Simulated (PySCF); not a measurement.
This PySCF input asks for the NMR shieldings of `CCC[C@H]1C[S][AlH][S]1`, C5H11AlS2; the geometry comes from GFN2-xTB.

```python
import basis_set_exchange as bse
import numpy as np
from pyscf import gto, dft
from pyscf.prop import nmr

atoms = """
C    -2.933376   -0.753115    0.151316
C    -1.442225   -0.947545   -0.090008
C    -0.663305    0.340236    0.168144
C     0.835801    0.174928   -0.064900
C     1.531450    1.531641   -0.005604
S     3.349144    1.488514   -0.353658
Al    3.566417   -0.357315    0.821640
S     1.510340   -1.015861    1.209080
H    -3.115270   -0.452730    1.180566
H    -3.471502   -1.678783   -0.035832
H    -3.332318    0.016170   -0.506791
H    -1.064358   -1.730174    0.569404
H    -1.276448   -1.268438   -1.121090
H    -1.032511    1.124798   -0.498708
H    -0.828307    0.663639    1.197916
H     1.006229   -0.284485   -1.042969
H     1.110987    2.183364   -0.772858
H     1.382367    1.997954    0.969071
H     4.857083   -1.023549    1.248149
"""
names = dict.fromkeys(["C", "S", "Al", "H"], "pcSseg-1")
basis = {el: gto.basis.parse(bse.get_basis(n, elements=[el], fmt="nwchem")) for el, n in names.items()}
mol = gto.M(atom=atoms, basis=basis, charge=0, verbose=0)
mf = dft.RKS(mol, xc="PBE0")
mf.grids.level = 2
mf.grids.alignment = dft.numint.BLKSIZE   # the property module wants whole blocks of grid points
mf.conv_tol = 1e-9
mf.kernel()

calc = nmr.RKS(mf)   # GIAO
C = mf.mo_coeff
Co = C[:, mf.mo_occ > 0]
resp = mf.gen_response(singlet=True, hermi=2)
def vind(x):   # induced exchange potential for any number of trial vectors
    d = np.einsum("pi,xij,qj->xpq", C, 2 * x.reshape(-1, C.shape[1], Co.shape[1]), Co, optimize=True)
    return np.einsum("xpq,pi,qj->xij", resp(d - d.transpose(0, 2, 1)), C, Co, optimize=True).ravel()
mo1, _ = nmr.rhf.solve_mo1(calc, with_cphf=vind)
sigma = calc.kernel(mo1)
for i, s in enumerate(sigma):   # ppm
    print("%2d %-2s %9.2f" % (i, mol.atom_pure_symbol(i), np.trace(s) / 3))
```

Problem. Give the expected output.

Solution. 
```
 0 C     170.21
 1 C     158.66
 2 C     141.27
 3 C     123.44
 4 C     140.60
 5 S     555.98
 6 Al    301.10
 7 S     532.42
 8 H      30.77
 9 H      30.40
10 H      30.77
11 H      29.75
12 H      30.45
13 H      30.04
14 H      30.27
15 H      28.65
16 H      28.63
17 H      29.03
18 H      26.43
```

These numbers come from an equivalent density-fitted implementation of the same equations, which agrees with the script to about 0.01 ppm for H and up to a few tenths of a ppm for heavy atoms, so last digits may differ.

Size and cost of the density-fitted run: 212 basis functions, 74 s wall time on 1 thread of an Arm Neoverse N1, shared host; peak memory 0.96 GiB.
